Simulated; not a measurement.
Reaction (substitution at a C–C bond): `CC(=O)[O][SnH3]` + `NCN` → `CNCN` + `O=C[O][SnH3]`

Computed with an electronic-structure code on PBE0-D4/def2-TZVP structures; ΔE is electronic, products minus reactants. CCSD(T)/CBS adds triple-zeta CCSD(T) − MP2 to the extrapolated MP2 energy (def2 sets, frozen cores). DFT in def2-TZVPP. def2 core potentials past Kr. For Sn outer-core shells are correlated without core-valence functions, which leaves a few kJ/mol of doubt a bond. One conformer a species, not always the lowest. Close contacts that the SMILES don't draw, and that count in the energies: Sn···O 2.65 Å in `CC(=O)[O][SnH3]`.

`CC(=O)[O][SnH3]`:

```xyz
11

C     1.560   -1.033    0.853
C     0.334   -0.501    0.180
O    -0.535   -1.209   -0.310
O     0.238    0.802    0.141
Sn   -1.527    1.197   -0.833
H     1.598   -0.666    1.880
H     2.447   -0.655    0.342
H     1.555   -2.120    0.842
H    -2.834    0.627    0.085
H    -1.401    2.900   -0.744
H    -1.435    0.656   -2.437
```

`NCN`:

Z-matrix (Å, degrees):
```
C
N 1 1.459
N 1 1.440 2 113.7
H 1 1.094 2 106.9 3 -119.6
H 1 1.099 2 113.6 3 122.8
H 2 1.013 1 110.9 3 166.8
H 2 1.014 1 110.8 3 -74.4
H 3 1.012 1 110.9 2 70.0
H 3 1.014 1 109.4 2 -47.9
```

`CNCN`:

```xyz
12

C     1.062   -0.040    0.977
N    -0.350   -0.277    0.769
C    -0.728   -0.396   -0.629
N    -0.770    0.851   -1.349
H     1.335    0.945    0.590
H     1.285   -0.037    2.045
H     1.715   -0.783    0.488
H    -0.640   -1.108    1.269
H    -0.054   -1.067   -1.187
H    -1.726   -0.845   -0.654
H     0.159    1.219   -1.503
H    -1.289    1.539   -0.816
```

`O=C[O][SnH3]`:

Z-matrix (Å, degrees):
```
Sn
C 1 2.738
O 1 2.055 2 27.0
H 1 1.695 2 95.7 3 -121.4
H 1 1.705 2 123.6 3 0.0
H 1 1.695 2 95.7 3 121.4
O 2 1.213 1 77.9 3 180.0
H 2 1.100 1 159.4 3 -0.0
```

```csv
level,ΔE (kcal/mol)
PBE-D4,12.9
PBE-QIDH,14.0
MP2/def2-SVP,12.2
SCS-MP2/def2-TZVPP,13.0
```

Question: What does CCSD(T)/CBS give? (Estimate.)

Answer: The calculation gave: +14.0 kcal/mol. The listed levels differ from it by -1.1, 0.0, -1.8, -1.0 kcal/mol.

Largest T1 diagnostic among the species: 0.017.

Leaving LDA and LC-ωPBE aside and taking each functional with its dispersion term where it has one, the values, not all of them listed here, spread over 2.2 kcal/mol, from BLYP-D4 to r2SCAN0-D4. At CCSD(T), def2-SVP lies −2.3 kcal/mol from the extrapolated value and def2-TZVPP −0.7 kcal/mol. From PBE to PBE0 (25 % exact exchange), in def2-TZVPP and without D4, ΔE moves by +0.8 kcal/mol.

CCSD(T)/CBS has its own doubt, a few kJ/mol and more with outer-core shells, so smaller differences from it don't rank the levels.

Wall times of runs on species here (8 to 12 atoms): BLYP-D4/def2-TZVPP single point (4 runs), 1.6 to 3 s each; PBE-D4/def2-TZVPP single point (4 runs), 1.9 to 3.9 s each; PBE0-D4/def2-TZVPP single point (4 runs), 1.9 to 3.9 s each; CCSD(T)/def2-SVP single point (4 runs), 1.6 to 8.5 s each; PBE0-D4/def2-TZVP relaxation (4 runs), 14 to 70 s each; CCSD(T)/def2-TZVPP single point (4 runs), 33 s to 8.4 min each. They ran on 2 to 4 threads of Arm Neoverse V1 or Arm Neoverse V2. The hosts were shared with other jobs. The program was a development build.
